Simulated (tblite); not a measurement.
C₅H₁₃PS₂.
Structure used (GFN2-xTB), in Å, numbered top down from 1:
```xyz
21
C5H13PS2 angstrom
C     -2.5062    1.2347   -0.3982
C     -2.5135   -0.0905    0.3486
C     -1.1114   -0.4881    0.7945
P      0.0168   -0.6723   -0.6435
S     -0.6049   -1.7384   -2.1267
C      1.5827   -1.2745    0.1275
S      2.4113    0.0137    1.1116
C      3.3908    0.7717   -0.2124
H     -3.5203    1.5428   -0.6401
H     -2.0409    2.0151    0.2017
H     -1.9531    1.1291   -1.3331
H     -3.1617   -0.0254    1.2253
H     -2.9093   -0.8695   -0.3085
H     -1.1336   -1.4638    1.2943
H     -0.6824    0.2466    1.4811
H      0.3699    0.6509   -0.9292
H      1.3431   -2.1080    0.7922
H      2.2650   -1.6321   -0.6467
H      3.8456    1.6653    0.2021
H      2.7422    1.0344   -1.0447
H      4.1612    0.0753   -0.5337
```

Method: GFN2-xTB as coded in tblite; computed harmonic values from a numerical Hessian at the method's own geometry, unscaled. Errors from tens to a few hundred cm⁻¹ against measured bands are possible. Modes of hydrogen on phosphorus can be 10 to 20 % off. One conformer, not necessarily the lowest.

Harmonic wavenumbers (cm⁻¹): 29.3, 51.3, 75.1, 98.5, 124.2, 128.5, 161.2, 210.8, 215.0, 268.3, 293.4, 300.4, 418.2, 619.8, 656.8, 703.5, 725.5, 731.7, 747.7, 792.8, 825.0, 889.3, 900.5, 938.8, 944.5, 952.8, 1018.7, 1043.1, 1055.5, 1114.3, 1141.7, 1181.9, 1225.4, 1268.5, 1320.6, 1337.3, 1379.9, 1406.3, 1413.0, 1442.9, 1449.2, 1478.2, 1491.2, 1499.3, 2215.9, 2915.0, 2943.7, 2948.3, 2953.1, 2967.2, 2978.9, 2993.2, 3011.5, 3020.4, 3023.2, 3045.2, 3063.9.

A = 1575, B = 699.6, C = 568.5 MHz; mass 168.020 u (most abundant isotopes); point group C1, symmetry number 1.

Zero-point energy?

Half the sum of the wavenumbers: 37075 cm⁻¹ = 443.51 kJ/mol.

Entropy at 400 K, 1 bar (ideal gas, RRHO, classical rotation)?

Translation 178.87, rotation 131.77, vibration 215.87: S = 526.5 J/(mol K).

And Cp and H(400 K) − H(0)?

Cp = 226.43 J/(mol K), of which vibrations give 193.18 (their classical limit is 57 R = 473.9); H(400 K) − H(0) = 55.04 kJ/mol without the zero-point energy, 41.74 from vibrations.

How do the functions run with temperature in this model?

```
T (K)  S (J/(mol K))  Cp (J/(mol K))  H − H(0) (kJ/mol)  G − H(0) (kJ/mol)  ln q(vib)
  100          322.6            98.3               6.63             -25.64       3.02
  200          403.5           138.7              18.52             -62.17       6.80
  300          467.9           182.7              34.55            -105.81      10.21
  500          581.2           264.3              79.63            -210.98      16.50
  800          724.4           344.2             171.94            -407.56      25.14
 1000          805.2           379.6             244.50            -560.69      30.41
```

q(vib) and H(0) count from the zero-point level.

Which modes carry the vibrational entropy at 400 K?

29.3 cm⁻¹: 27.03; 51.3 cm⁻¹: 22.38; 75.1 cm⁻¹: 19.22; 98.5 cm⁻¹: 16.99; 124.2 cm⁻¹: 15.08; 128.5 cm⁻¹: 14.80 J/(mol K); the other 51 give 100.38 together.

Hindered rotation and anharmonicity are outside this model. Other conformers, if any are populated, would add a mixing term that is left out. The structure is chiral; the term R ln 2 for an equal mix with its mirror image is left out.

The GFN2-xTB harmonic vibrations run behind this (21 atoms in its input) took 1.1 s of wall time on one thread of Intel Xeon Platinum 8488C, with a peak memory of 0.18 GiB. The host was shared with other jobs, which can slow a run.
